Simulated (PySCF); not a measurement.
Highest harmonic wavenumber (cm⁻¹) of eight silicon and germanium compounds: PBE-D3(BJ) beside B3LYP-D3(BJ), computed with PySCF for isolated molecules in the bases named; differences from unrounded values. The eight are the first of their class met in an unordered collection, after screening for sound electronic states; none was chosen by its value. Each level has its own optimised geometry.

| molecule | basis | B3LYP-D3(BJ) | PBE-D3(BJ) | difference |
|---|---|---|---|---|
| Si(F)2(OH)(SMe) (CH4F2OSSi), SMILES CS[Si](O)(F)F | def2-SVP | 3862 | 3753 | -109 |
| C2H6N2OSi, SMILES N[Si@@H]1COC=N1 | def2-SVP | 3659 | 3582 | -76 |
| 1,3-disilylpropan-2-ylsilane (C3H14Si3), SMILES [SiH3]C(C[SiH3])C[SiH3] | def2-SVP | 3065 | 3013 | -52 |
| C₂H₁₂N₂Si₂, SMILES C[Si@H](CN)N[SiH3] | def2-SVP | 3586 | 3520 | -66 |
| Ge(H)(F)2(OMe) (CH4F2GeO), SMILES C[O][GeH]([F])[F] | def2-SVP | 3123 | 3059 | -64 |
| ClH₆NOSi₂, SMILES [SiH2](N)O[SiH2]Cl | def2-SVP | 3664 | 3591 | -73 |
| C3H6N2Si, SMILES [SiH2]1N=CC=NC1 | def2-SVP | 3082 | 3012 | -71 |
| CH7ClN2Si, SMILES NC[Si@@H](N)Cl | def2-SVP | 3643 | 3567 | -76 |

PBE-D3(BJ) lies below B3LYP-D3(BJ) in 8 and above it in 0 of the eight; the mean signed difference is -73 and the largest -109 cm⁻¹.
